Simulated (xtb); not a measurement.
Intended: C₄H₇, doublet, geometry from GFN2-xTB, atoms displaced at random by about 0.06 Å a coordinate, xtb with GFN2-xTB.

xtb was given this input:
```
$ xtb mol.xyz --gfn 2 --chrg 0 --uhf 1 --opt --cycles 2 --json

# file mol.xyz
11

C     -0.02026139     1.11369356     0.09763390
C     -0.02577211    -0.99919706    -0.10029832
C     -1.09915088     0.06543311     0.03265416
C      1.06167822     0.09630714     0.07282944
H      0.03269725     2.09858104     0.05316301
H     -0.07443823    -1.61431334    -0.88661273
H     -0.03883919    -1.69957179     0.75154906
H     -1.72375621     0.03057520     0.92084734
H     -1.73275706     0.14627367    -0.80802240
H      1.69216041     0.01067367     0.91903696
H      1.69939971     0.07779680    -0.86134856
```

Output, abridged:

```
 Mol. C8AA /au·bohr⁸  :      20299.117622
 Mol. α(0) /au        :         46.052652

Wiberg/Mayer (AO) data.
largest (>0.10) Wiberg bond orders for each atom

 ---------------------------------------------------------------------------
     #   Z sym  total        # sym  WBO       # sym  WBO       # sym  WBO
 ---------------------------------------------------------------------------
     1   6 C    3.275 --     4 C    1.074     3 C    1.073     5 H    0.974
     2   6 C    3.993 --     4 C    1.003     3 C    1.003     7 H    0.984
                             6 H    0.983
     3   6 C    3.994 --     1 C    1.073     2 C    1.003     9 H    0.949
                             8 H    0.949
     4   6 C    3.993 --     1 C    1.074     2 C    1.003    10 H    0.950
                            11 H    0.948
     5   1 H    1.000 --     1 C    0.974
     6   1 H    0.999 --     2 C    0.983
     7   1 H    0.999 --     2 C    0.984
     8   1 H    0.997 --     3 C    0.949
     9   1 H    0.997 --     3 C    0.949
    10   1 H    0.997 --     4 C    0.950
    11   1 H    0.997 --     4 C    0.948
 ---------------------------------------------------------------------------

Topologies differ in total number of bonds
Writing topology from bond orders to xtbtopo.mol

molecular dipole:
                 x           y           z       tot (Debye)
 q only:       -0.007      -0.138      -0.009
   full:       -0.003      -0.170      -0.045       0.447
molecular quadrupole (traceless):
                xx          xy          yy          xz          yz          zz
 q only:        0.744      -0.007      -0.525      -0.004      -0.063      -0.219
  q+dip:        0.358       0.019      -0.752       0.004      -0.325       0.394
   full:        0.537       0.006      -0.787      -0.003      -0.263       0.250

optimized geometry written to: xtbopt.xyz

           -------------------------------------------------
          | TOTAL ENERGY              -12.028390547297 Eh   |
          | GRADIENT NORM               0.008028244864 Eh/α |
          | HOMO-LUMO GAP               9.309570349754 eV   |
           -------------------------------------------------
```

Q: What went wrong, and how is it mended?

A: --cycles 2 stops the optimiser early. The run doesn't converge: `*** FAILED TO CONVERGE GEOMETRY OPTIMIZATION IN 2 ITERATIONS ***`. Mend: leave the default.
```diff
-$ xtb mol.xyz --gfn 2 --chrg 0 --uhf 1 --opt --cycles 2 --json
+$ xtb mol.xyz --gfn 2 --chrg 0 --uhf 1 --opt --json
```
The mended run converges to -12.02850 Eh.
